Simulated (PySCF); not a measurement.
PySCF input file for 1-ethyl-4-methoxybenzene (C9H12O), SMILES CCc1ccc(OC)cc1, r2SCAN/def2-SVP. Geometry: B3LYP-D3(BJ)/def2-SVP. One conformer was computed; it need not be the lowest.

```python
import numpy as np
from pyscf import gto, scf, dft, lo
from pyscf.data import radii
from pyscf.prop.polarizability import rks as pol

mol = gto.M(
    atom='''
    C    -3.49972290   -0.33938797   -1.15513488
    C    -2.85389313   -0.57941278    0.21631598
    C    -1.38034943   -0.24565526    0.23742355
    C    -0.93787895    1.06865030    0.46995940
    C     0.41301590    1.39615900    0.44240519
    C     1.37489312    0.40752866    0.17634036
    O     2.67093953    0.81585406    0.17127788
    C     3.67990865   -0.13041447   -0.08659465
    C     0.95569098   -0.90905436   -0.05799429
    C    -0.40947488   -1.21694991   -0.02569370
    H    -3.01604352   -0.95558294   -1.92983924
    H    -3.39517699    0.71415534   -1.46019423
    H    -4.57376829   -0.58607208   -1.14221217
    H    -3.37791340    0.02465154    0.97634822
    H    -2.99529329   -1.63366025    0.50749205
    H    -1.67170027    1.85181803    0.68191892
    H     0.75656601    2.41556716    0.62811918
    H     3.68999337   -0.93801396    0.66811398
    H     4.63599608    0.40827849   -0.04348837
    H     3.57107890   -0.58644443   -1.08764694
    H     1.67622709   -1.70061239   -0.26255642
    H    -0.72061784   -2.24969600   -0.20843979
    ''',
    basis='def2-SVP',
    charge=0,
    spin=0,
    max_memory=1600,
    verbose=4,
)
mf = dft.RKS(mol, xc='r2scan').density_fit(auxbasis='def2-universal-jkfit')
mf.grids.level = 4
mf.conv_tol = 1e-10
mf.max_cycle = 100
mf.kernel()
mf.analyze()

# [left out here: the lines that compute and print the populations, bond orders and multipoles]
```

Log of the run:

```
PySCF version 2.14.0

[INPUT] verbose = 4
[INPUT] num. atoms = 22
[INPUT] num. electrons = 74
[INPUT] charge = 0
[INPUT] spin (= nelec alpha-beta = 2S) = 0
[INPUT] symmetry False subgroup None
[INPUT] Mole.unit = angstrom
[INPUT] Symbol           X                Y                Z      unit          X                Y                Z       unit  Magmom
[INPUT]  1 C     -3.499722900000  -0.339387970000  -1.155134880000 AA   -6.613517792869  -0.641350313272  -2.182888560132 Bohr   0.0
[INPUT]  2 C     -2.853893130000  -0.579412780000   0.216315980000 AA   -5.393076404478  -1.094931467273   0.408777958567 Bohr   0.0
[INPUT]  3 C     -1.380349430000  -0.245655260000   0.237423550000 AA   -2.608482378899  -0.464221162459   0.448665485022 Bohr   0.0
[INPUT]  4 C     -0.937878950000   1.068650300000   0.469959400000 AA   -1.772334353495   2.019456389934   0.888094555665 Bohr   0.0
[INPUT]  5 C      0.413015900000   1.396159000000   0.442405190000 AA    0.780486936091   2.638358136347   0.836024645186 Bohr   0.0
[INPUT]  6 C      1.374893120000   0.407528660000   0.176340360000 AA    2.598171447349   0.770117555311   0.333234985107 Bohr   0.0
[INPUT]  7 O      2.670939530000   0.815854060000   0.171277880000 AA    5.047344206975   1.541740731014   0.323668284396 Bohr   0.0
[INPUT]  8 C      3.679908650000  -0.130414470000  -0.086594650000 AA    6.954019511918  -0.246447630980  -0.163640172353 Bohr   0.0
[INPUT]  9 C      0.955690980000  -0.909054360000  -0.057994290000 AA    1.805994211917  -1.717863772742  -0.109593324889 Bohr   0.0
[INPUT] 10 C     -0.409474880000  -1.216949910000  -0.025693700000 AA   -0.773795378089  -2.299702037214  -0.048554056127 Bohr   0.0
[INPUT] 11 H     -3.016043520000  -0.955582940000  -1.929839240000 AA   -5.699496232569  -1.805790045907  -3.646867628039 Bohr   0.0
[INPUT] 12 H     -3.395176990000   0.714155340000  -1.460194230000 AA   -6.415954655525   1.349558002996  -2.759367183370 Bohr   0.0
[INPUT] 13 H     -4.573768290000  -0.586072080000  -1.142212170000 AA   -8.643169425320  -1.107515720454  -2.158468177445 Bohr   0.0
[INPUT] 14 H     -3.377913400000   0.024651540000   0.976348220000 AA   -6.383331198498   0.046584659149   1.845030738007 Bohr   0.0
[INPUT] 15 H     -2.995293290000  -1.633660250000   0.507492050000 AA   -5.660283980847  -3.087170453088   0.959020984894 Bohr   0.0
[INPUT] 16 H     -1.671700270000   1.851818030000   0.681918920000 AA   -3.159055672661   3.499428909232   1.288639997959 Bohr   0.0
[INPUT] 17 H      0.756566010000   2.415567160000   0.628119180000 AA    1.429702554055   4.564760367893   1.186973223786 Bohr   0.0
[INPUT] 18 H      3.689993370000  -0.938013960000   0.668113980000 AA    6.973076870761  -1.772589485419   1.262552442193 Bohr   0.0
[INPUT] 19 H      4.635996080000   0.408278490000  -0.043488370000 AA    8.760762905757   0.771534528651  -0.082181108904 Bohr   0.0
[INPUT] 20 H      3.571078900000  -0.586444430000  -1.087646940000 AA    6.748361090213  -1.108219359977  -2.055354836821 Bohr   0.0
[INPUT] 21 H      1.676227090000  -1.700612390000  -0.262556420000 AA    3.167610122677  -3.213691661142  -0.496159726046 Bohr   0.0
[INPUT] 22 H     -0.720617840000  -2.249696000000  -0.208439790000 AA   -1.361770358076  -4.251309303530  -0.393894116562 Bohr   0.0

nuclear repulsion = 501.1761711198
number of shells = 96
number of NR pGTOs = 324
number of NR cGTOs = 200
basis = def2-SVP
ecp = {}


[settings echo left out]
init E= -425.713175979235
  HOMO = -0.281663479052325  LUMO = -0.111306167757752  gap/eV = 4.63566
cycle= 1 E= -424.739499550728  delta_E= 0.974  |g|= 0.633  |ddm|= 5.34
  HOMO = -0.115113635519829  LUMO = 0.02715623840965  gap/eV = 3.87136
cycle= 2 E= -424.646222518113  delta_E= 0.0933  |g|= 0.924  |ddm|= 1.76
  HOMO = -0.188864427985808  LUMO = -0.018482737308648  gap/eV = 4.63632
cycle= 3 E= -424.831747217068  delta_E= -0.186  |g|= 0.166  |ddm|= 1.07
  HOMO = -0.195024979219882  LUMO = -0.0318085052544941  gap/eV = 4.44135
cycle= 4 E= -424.837672175829  delta_E= -0.00592  |g|= 0.0452  |ddm|= 0.206
  HOMO = -0.194284823486263  LUMO = -0.0300139146671463  gap/eV = 4.47004
cycle= 5 E= -424.838102624562  delta_E= -0.00043  |g|= 0.0194  |ddm|= 0.0729
  HOMO = -0.193948256457134  LUMO = -0.0294208096778714  gap/eV = 4.47702
cycle= 6 E= -424.83819911099  delta_E= -9.65e-05  |g|= 0.00744  |ddm|= 0.0325
  HOMO = -0.193962979680436  LUMO = -0.0296665282954636  gap/eV = 4.47073
cycle= 7 E= -424.838214441025  delta_E= -1.53e-05  |g|= 0.00212  |ddm|= 0.0111
  HOMO = -0.194101714157002  LUMO = -0.0297300115550545  gap/eV = 4.47278
cycle= 8 E= -424.838215647275  delta_E= -1.21e-06  |g|= 0.000311  |ddm|= 0.0029
  HOMO = -0.194101698444697  LUMO = -0.0297341725543041  gap/eV = 4.47267
cycle= 9 E= -424.838215663424  delta_E= -1.61e-08  |g|= 0.000187  |ddm|= 0.000618
  HOMO = -0.194106820594292  LUMO = -0.0297369896836464  gap/eV = 4.47273
cycle= 10 E= -424.838215671151  delta_E= -7.73e-09  |g|= 8.13e-05  |ddm|= 0.000302
[...]
pop of  5 C 2px           0.81808
pop of  5 C 2py           1.02810
pop of  5 C 2pz           1.00078
pop of  5 C 3px           0.00711
pop of  5 C 3py           0.00825
pop of  5 C 3pz           0.00107
pop of  5 C 3dxy          0.00231
pop of  5 C 3dyz          0.00102
pop of  5 C 3dz^2         0.00138
pop of  5 C 3dxz          0.00241
pop of  5 C 3dx2-y2       0.00230
pop of  6 O 1s            1.99992
pop of  6 O 2s            1.57904
pop of  6 O 3s            0.00454
pop of  6 O 2px           1.26975
pop of  6 O 2py           1.65822
pop of  6 O 2pz           1.80048
pop of  6 O 3px           0.00551
pop of  6 O 3py           0.00281
pop of  6 O 3pz           0.00256
pop of  6 O 3dxy          0.00193
pop of  6 O 3dyz          0.00104
pop of  6 O 3dz^2         0.00129
pop of  6 O 3dxz          0.00045
pop of  6 O 3dx2-y2       0.00126
pop of  7 C 1s            1.99986
pop of  7 C 2s            1.01227
pop of  7 C 3s            0.00550
pop of  7 C 2px           0.94509
pop of  7 C 2py           0.97584
pop of  7 C 2pz           1.11425
pop of  7 C 3px           0.00505
pop of  7 C 3py           0.00772
pop of  7 C 3pz           0.00569
pop of  7 C 3dxy          0.00234
pop of  7 C 3dyz          0.00182
pop of  7 C 3dz^2         0.00148
pop of  7 C 3dxz          0.00090
pop of  7 C 3dx2-y2       0.00126
pop of  8 C 1s            1.99986
pop of  8 C 2s            0.97480
pop of  8 C 3s            0.00487
pop of  8 C 2px           1.05871
pop of  8 C 2py           1.04524
pop of  8 C 2pz           1.07415
pop of  8 C 3px           0.00496
pop of  8 C 3py           0.00604
pop of  8 C 3pz           0.00308
pop of  8 C 3dxy          0.00098
pop of  8 C 3dyz          0.00057
pop of  8 C 3dz^2         0.00116
pop of  8 C 3dxz          0.00052
pop of  8 C 3dx2-y2       0.00114
pop of  9 C 1s            1.99987
pop of  9 C 2s            0.97801
pop of  9 C 3s            0.00493
pop of  9 C 2px           1.02629
pop of  9 C 2py           1.07107
pop of  9 C 2pz           1.01064
pop of  9 C 3px           0.00612
pop of  9 C 3py           0.00523
pop of  9 C 3pz           0.00191
pop of  9 C 3dxy          0.00112
pop of  9 C 3dyz          0.00045
pop of  9 C 3dz^2         0.00115
pop of  9 C 3dxz          0.00079
pop of  9 C 3dx2-y2       0.00106
pop of  10 H 1s           0.89566
pop of  10 H 2s           0.00707
pop of  10 H 2px          0.00026
pop of  10 H 2py          0.00034
pop of  10 H 2pz          0.00060
pop of  11 H 1s           0.89583
pop of  11 H 2s           0.00699
pop of  11 H 2px          0.00010
pop of  11 H 2py          0.00091
pop of  11 H 2pz          0.00019
pop of  12 H 1s           0.89686
pop of  12 H 2s           0.00699
pop of  12 H 2px          0.00098
pop of  12 H 2py          0.00014
pop of  12 H 2pz          0.00008
pop of  13 H 1s           0.89854
pop of  13 H 2s           0.00696
pop of  13 H 2px          0.00034
pop of  13 H 2py          0.00035
pop of  13 H 2pz          0.00056
pop of  14 H 1s           0.89958
pop of  14 H 2s           0.00690
pop of  14 H 2px          0.00013
pop of  14 H 2py          0.00094
pop of  14 H 2pz          0.00017
pop of  15 H 1s           0.89031
pop of  15 H 2s           0.00782
pop of  15 H 2px          0.00056
pop of  15 H 2py          0.00071
pop of  15 H 2pz          0.00041
pop of  16 H 1s           0.87597
pop of  16 H 2s           0.00960
pop of  16 H 2px          0.00023
pop of  16 H 2py          0.00111
pop of  16 H 2pz          0.00042
pop of  17 H 1s           0.89714
pop of  17 H 2s           0.00832
pop of  17 H 2px          0.00013
pop of  17 H 2py          0.00067
pop of  17 H 2pz          0.00068
pop of  18 H 1s           0.87067
pop of  18 H 2s           0.00965
pop of  18 H 2px          0.00090
pop of  18 H 2py          0.00036
pop of  18 H 2pz          0.00010
pop of  19 H 1s           0.89721
pop of  19 H 2s           0.00832
pop of  19 H 2px          0.00014
pop of  19 H 2py          0.00029
pop of  19 H 2pz          0.00105
pop of  20 H 1s           0.88553
pop of  20 H 2s           0.00735
pop of  20 H 2px          0.00046
pop of  20 H 2py          0.00084
pop of  20 H 2pz          0.00058
pop of  21 H 1s           0.89174
pop of  21 H 2s           0.00774
pop of  21 H 2px          0.00014
pop of  21 H 2py          0.00115
pop of  21 H 2pz          0.00041
 [note: PySCF takes these on meta-Lowdin orbitals]
 ** Mulliken atomic charges  **
charge of    0C =     -0.28401
charge of    1C =     -0.16655
charge of    2C =     -0.00361
charge of    3C =     -0.11015
charge of    4C =     -0.13900
charge of    5C =      0.20206
charge of    6O =     -0.32880
charge of    7C =     -0.07907
charge of    8C =     -0.17608
charge of    9C =     -0.10864
charge of   10H =      0.09607
charge of   11H =      0.09597
charge of   12H =      0.09495
charge of   13H =      0.09326
charge of   14H =      0.09228
charge of   15H =      0.10019
charge of   16H =      0.11267
charge of   17H =      0.09306
charge of   18H =      0.11833
charge of   19H =      0.09300
charge of   20H =      0.10525
charge of   21H =      0.09882
Dipole moment(X, Y, Z, Debye):  0.63483, -1.01614, -0.32223
Mulliken charges [-0.0437  0.0011 -0.0795 -0.0219 -0.0484  0.2329 -0.3443  0.1355 -0.1148
 -0.0217  0.0334  0.0341  0.0387  0.0294  0.0262  0.0024  0.0107  0.038
  0.0551  0.0379 -0.0005 -0.0008] spin [0. 0. 0. 0. 0. 0. 0. 0. 0. 0. 0. 0. 0. 0. 0. 0. 0. 0. 0. 0. 0. 0.]
lowdin charges [-0.0612 -0.0367 -0.0491 -0.0241 -0.0512  0.0464 -0.1048  0.0726 -0.085
 -0.0243  0.0264  0.0263  0.026   0.0291  0.0281  0.0287  0.035   0.0156
  0.03    0.0155  0.0288  0.0276] spin [0. 0. 0. 0. 0. 0. 0. 0. 0. 0. 0. 0. 0. 0. 0. 0. 0. 0. 0. 0. 0. 0.]
meta_lowdin charges [-0.284  -0.1665 -0.0036 -0.1102 -0.139   0.2021 -0.3288 -0.0791 -0.1761
 -0.1086  0.0961  0.096   0.0949  0.0933  0.0923  0.1002  0.1127  0.0931
  0.1183  0.093   0.1053  0.0988] spin [0. 0. 0. 0. 0. 0. 0. 0. 0. 0. 0. 0. 0. 0. 0. 0. 0. 0. 0. 0. 0. 0.]
IAO charges [-0.3928 -0.2424 -0.0082 -0.1466 -0.1787  0.1972 -0.312  -0.1911 -0.2176
 -0.1434  0.1329  0.1326  0.1321  0.1305  0.1295  0.1377  0.1525  0.1264
  0.1577  0.1264  0.141   0.1361] spin [0. 0. 0. 0. 0. 0. 0. 0. 0. 0. 0. 0. 0. 0. 0. 0. 0. 0. 0. 0. 0. 0.]
bond order C1-C2: Mayer 1.079, Wiberg (Lowdin) 1.048
bond order C2-C3: Mayer 1.036, Wiberg (Lowdin) 1.031
bond order C3-C4: Mayer 1.349, Wiberg (Lowdin) 1.393
bond order C4-C5: Mayer 1.396, Wiberg (Lowdin) 1.504
bond order C5-C6: Mayer 1.335, Wiberg (Lowdin) 1.374
bond order C6-O7: Mayer 1.108, Wiberg (Lowdin) 1.271
bond order O7-C8: Mayer 0.952, Wiberg (Lowdin) 1.132
bond order C4-C9: Mayer 0.081, Wiberg (Lowdin) 0.103
bond order C6-C9: Mayer 1.302, Wiberg (Lowdin) 1.401
bond order O7-C9: Mayer 0.039, Wiberg (Lowdin) 0.102
bond order C3-C10: Mayer 1.402, Wiberg (Lowdin) 1.437
bond order C5-C10: Mayer 0.089, Wiberg (Lowdin) 0.112
bond order C9-C10: Mayer 1.348, Wiberg (Lowdin) 1.450
bond order C1-H11: Mayer 0.970, Wiberg (Lowdin) 0.963
bond order C1-H12: Mayer 0.971, Wiberg (Lowdin) 0.962
bond order C1-H13: Mayer 0.969, Wiberg (Lowdin) 0.961
bond order C2-H14: Mayer 0.939, Wiberg (Lowdin) 0.931
bond order C2-H15: Mayer 0.940, Wiberg (Lowdin) 0.932
bond order C4-H16: Mayer 0.985, Wiberg (Lowdin) 0.928
bond order C5-H17: Mayer 0.990, Wiberg (Lowdin) 0.928
bond order C8-H18: Mayer 0.964, Wiberg (Lowdin) 0.961
bond order C8-H19: Mayer 0.977, Wiberg (Lowdin) 0.967
bond order C8-H20: Mayer 0.964, Wiberg (Lowdin) 0.961
bond order C9-H21: Mayer 0.988, Wiberg (Lowdin) 0.925
bond order C10-H22: Mayer 0.982, Wiberg (Lowdin) 0.928
dipole / D [ 0.6348 -1.0161 -0.3222] traceless quadrupole (Buckingham) / D A [[ 9.811  -4.9444 -1.9694]
 [-4.9444 -0.895   1.7983]
 [-1.9694  1.7983 -8.9159]]
ESP charges [-0.2329  0.1187 -0.2188  0.0859 -0.5249  0.566  -0.3146 -0.1437 -0.3928
 -0.0525  0.0725  0.0678  0.0533  0.01    0.0174  0.1042  0.195   0.0858
  0.1267  0.0886  0.1593  0.129 ]
Isotropic polarizability 102.144620578
Polarizability anisotropy 69.8044034824
 [note: both in bohr^3; PySCF takes this anisotropy from the diagonal elements only. The tensor is not diagonal in these axes (xy 2.98, xz 0.49, yz 7.85), so the rotation-invariant anisotropy is slightly larger]
```

Self-consistency was reached.
